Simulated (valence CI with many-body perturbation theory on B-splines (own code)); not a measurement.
## E1 transitions of Es XXXVI

Computed by configuration interaction combined with many-body perturbation theory (CI+MBPT): four valence electrons over a frozen Dirac-Fock core [Kr] 4d10 4f14, a basis of 11 s, 11 p, 10 d, 8 f, 5 g, 2 h functions for each j, with the one-electron correlation potential Σ1 (screened to all orders), the two-electron term Σ2, the three-electron term Σ3, Breit, model QED; selected single and double excitations, second order for the rest, scaled by the run's own slope (own B-spline code, finite nucleus).

The last digits are not significant, and no measured levels were compared; by estimate large intervals hold to a few tenths of a per cent, small ones and those within an open d or f shell to about a per cent. The list stops below the first excitations out of the core.

Lines 1 to 8 of 8 in falling wavelength, among levels below 1921400 cm⁻¹, chosen from the strongest by gf and those to the six lowest levels. Wavelengths and rates use the calculated energies. Electric multipoles are in the length gauge, E1 and E2 with the static RPA response of the core. Weak lines are less certain than strong ones. Lines between different terms over intervals too small for the method are left out, as are lines whose strength nearly cancels. The highest levels of a list are the least certain.

Levels are named by their leading jj configuration (3d3/2^4 stands for four electrons in 3d with j = 3/2), which in mixed levels can hold well under half, so a name can repeat and another be missing.

```
λ vac (nm)                   Upper                   Lower   A (s⁻¹)  S (a.u.)
     47.10      (5s^2 5p3/2^2) J=2  (5s 5p1/2^2 5p3/2) J=1  3.62e+06  9.32e-04
     37.83      (5s^2 5p3/2^2) J=0  (5s 5p1/2^2 5p3/2) J=1  9.77e+06  2.61e-04
     34.34      (5s^2 5p3/2^2) J=2  (5s 5p1/2^2 5p3/2) J=2  6.48e+06  6.48e-04
     15.77  (5s 5p1/2^2 5p3/2) J=2  (5s^2 5p1/2 5p3/2) J=2  1.30e+10  1.26e-01
     15.20  (5s 5p1/2^2 5p3/2) J=2  (5s^2 5p1/2 5p3/2) J=1  1.45e+10  1.26e-01
     14.02  (5s 5p1/2^2 5p3/2) J=1  (5s^2 5p1/2 5p3/2) J=2  4.03e+10  1.64e-01
     13.57  (5s 5p1/2^2 5p3/2) J=1  (5s^2 5p1/2 5p3/2) J=1  1.08e+10  4.01e-02
     6.085  (5s 5p1/2^2 5p3/2) J=1      (5s^2 5p1/2^2) J=0  6.48e+11  2.16e-01
```

A run of the calculation behind this needed 1.9 min (wall time) on one thread of Arm Neoverse V1. The host was shared with other jobs.
